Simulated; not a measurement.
Reactions of CH6BrNSi, SMILES `C[SiH](N)Br`.

Isolated molecules relaxed with PBE0-D4/def2-TZVP; ΔE leaves out vibrations. CCSD(T)/CBS adds triple-zeta CCSD(T) − MP2 to the extrapolated MP2 energy (def2 sets, frozen cores). This one scheme is used for every species, atoms too. DFT in def2-TZVPP. No spin–orbit coupling; open shells (•) take unrestricted orbitals. Spin–orbit coupling would lower the free atoms: a little for C, Si; clearly for Br. def2 core potentials past Kr. For Br, Te outer-core shells are correlated without core-valence functions, so the limit isn't a true one: a few kJ/mol of doubt a bond, and 10 to 20 or more in all where bonds break to atoms. Scalar relativity is left out up to krypton. Each species was taken in one conformer, which may not be the lowest.

| reaction | PBE-D4 (kcal/mol) | CCSD(T)/CBS(def2) (kcal/mol) |
| --- | --- | --- |
| `C[SiH](N)Br` + HCl → `C[SiH](Cl)Br` + NH₃ | -9.8 | -9.3 |
| `C[SiH](N)Br` + H–F → `C[SiH](F)Br` + NH₃ | -18.1 | -18.6 |
| `C[SiH](N)Br` + H₂Te → `C[SiH](N)[TeH]` + HBr | 10.6 | 11.2 |
| `C[SiH](N)Br` + H₂O → `N[SiH](O)Br` + CH₄ | -23.2 | -24.6 |
| `C[SiH](N)Br` + NH₃ → `C[SiH](N)N` + HBr | 13.8 | 12.9 |
| `C[SiH](N)Br` + `B[SiH2]C` → `B[SiH2][SiH](C)N` + `CBr` | 34.1 | 40.1 |
| `C[SiH](N)Br` → Br• + C• + 6 H• + N• + Si• | 838.8 | 834.0 |
| `C[SiH](N)Br` + `[SiH3]N[SiH](Cl)Cl` → `C[SiH](Cl)Br` + `N[SiH](Cl)N[SiH3]` | -1.1 | -1.5 |
| `C[SiH](N)Br` + H₂ → `C[SiH2]Br` + NH₃ | 10.3 | 10.6 |
| `C[SiH](N)Br` + `BO` → `BO[SiH](C)Br` + NH₃ | -6.2 | -8.3 |

Largest T1 diagnostic: 0.014, for `BO`.

Wall-clock times of runs on species here (2 to 15 atoms): PBE-D4/def2-TZVPP single point (22 runs), 0.1 to 3.2 s each; PBE0-D4/def2-TZVPP single point (22 runs), 0.05 to 4.6 s each; PBE0-D4/def2-TZVP vibrational analysis (18 runs), 0.15 s to 2.9 min each; CCSD(T)/def2-TZVPP single point (22 runs), 0.1 s to 4.3 min each. They ran on 2 to 4 threads of various AMD EPYC, Arm Neoverse and Intel Xeon processors (where recorded). Some hosts were shared, and the program was a development build.
